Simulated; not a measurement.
The multiplicity was assumed; other spin states weren't computed. def2 core potentials replace the inner electrons of Pd. The geometry has D4h symmetry (within 0.05 Å) and had no frequency check at the DFT level, so a distortion to lower symmetry isn't ruled out.

B3LYP has the VWN-RPA correlation part, as in Gaussian. 

## Pd2(HCO2)4 (charge 0, multiplicity 1)

Computed with B3LYP-D3(BJ)/def2-TZVP // r2SCAN-D4/def2-SVP.

- HOMO = -6.46 eV
- dipole moment = 0.00 D
- LUMO = -3.54 eV
- HOMO–LUMO gap = 2.91 eV
- vertical ionisation energy (Delta-SCF) = 8.38 eV
- vertical electron affinity (Delta-SCF) = 1.79 eV
- total energy = -1013.0381 Ha

Bonds (Å): Pd1–Pd2 2.615, Pd1–O3 2.045, Pd1–O7 2.045, Pd1–O11 2.045, Pd1–O15 2.045, Pd2–O4 2.045, Pd2–O8 2.045, Pd2–O12 2.045, Pd2–O16 2.045, O3–C5 1.264, O4–C5 1.264, C5–H6 1.110, O7–C9 1.264, O8–C9 1.264, C9–H10 1.110, O11–C13 1.264, O12–C13 1.264, C13–H14 1.110, O15–C17 1.264, O16–C17 1.263, C17–H18 1.110. Bond angles (°): Pd2–Pd1–O3 85.4, Pd2–Pd1–O7 85.4, Pd2–Pd1–O11 85.4, Pd2–Pd1–O15 85.4, O3–Pd1–O7 89.6, O3–Pd1–O11 170.8, O3–Pd1–O15 89.6, O7–Pd1–O11 89.6, O7–Pd1–O15 170.8, O11–Pd1–O15 89.6, Pd1–Pd2–O4 85.4, Pd1–Pd2–O8 85.4, Pd1–Pd2–O12 85.4, Pd1–Pd2–O16 85.4, O4–Pd2–O8 89.6, O4–Pd2–O12 170.8, O4–Pd2–O16 89.6, O8–Pd2–O12 89.6, O8–Pd2–O16 170.8, O12–Pd2–O16 89.6, Pd1–O3–C5 119.7, Pd2–O4–C5 119.7, O3–C5–O4 129.8, O3–C5–H6 115.1, O4–C5–H6 115.1, Pd1–O7–C9 119.7, Pd2–O8–C9 119.7, O7–C9–O8 129.8, O7–C9–H10 115.1, O8–C9–H10 115.1, Pd1–O11–C13 119.7, Pd2–O12–C13 119.7, O11–C13–O12 129.8, O11–C13–H14 115.1, O12–C13–H14 115.1, Pd1–O15–C17 119.7, Pd2–O16–C17 119.7, O15–C17–O16 129.8, O15–C17–H18 115.1, O16–C17–H18 115.1.
